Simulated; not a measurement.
Effect of the nuclear size on the hassium ion Hs2+, [Rn] 5f14 6d5 7s1. All-electron calculation, Dirac Kohn-Sham, LDA (Slater exchange, Perdew-Wang correlation), spin-unpolarised, spherical densities, finite nucleus; open shells are shared between the two j in proportion to 2j + 1; Fermi nuclear charge, rms radius 5.97 fm. Program: a radial shooting solver on a logarithmic mesh with Libxc functionals. The rms radius is varied about that value; shifts are against it.

| rms radius (fm) | total energy shift (eV) | density at nucleus (e/bohr^3) | 1s1/2 shift (meV) | 2s1/2 shift (meV) | 6s1/2 shift (meV) | 6p1/2 shift (meV) | 7s1/2 shift (meV) | 6d5/2 shift (meV) | 7p1/2 (empty) shift (meV) |
|---|---|---|---|---|---|---|---|---|---|
| 5.3043 | -370 | 2.703e+07 | -135000 | -27300 | -122 | -12.8 | -16.7 | 3.54 | -0.693 |
| 5.5191 | -251 | 2.614e+07 | -91200 | -18500 | -82.7 | -8.69 | -11.3 | 2.40 | -0.471 |
| 5.9666 | 0 | 2.448e+07 | 0.000 | 0.000 | 0.000 | 0.000 | 0.000 | 0.000 | 0.000 |
| 6.4022 | 247 | 2.307e+07 | 89900 | 18200 | 81.4 | 8.61 | 11.1 | -2.37 | 0.470 |
| 6.7482 | 446 | 2.207e+07 | 162000 | 32800 | 147 | 15.5 | 20.0 | -4.26 | 0.850 |

Slopes of the eigenvalues against <r^2> in GHz/fm^2, as finite differences over the two radii next to the reference (eigenvalue slopes, not the field-shift constants of lines): 1s1/2 4160000, 2s1/2 843000, 6s1/2 3770, 6p1/2 397, 7s1/2 515, 6d5/2 -109, 7p1/2 (empty) 21.6.

Run times: 5 timed runs behind this took 0.2 s of wall time each, on one thread (processor not recorded).
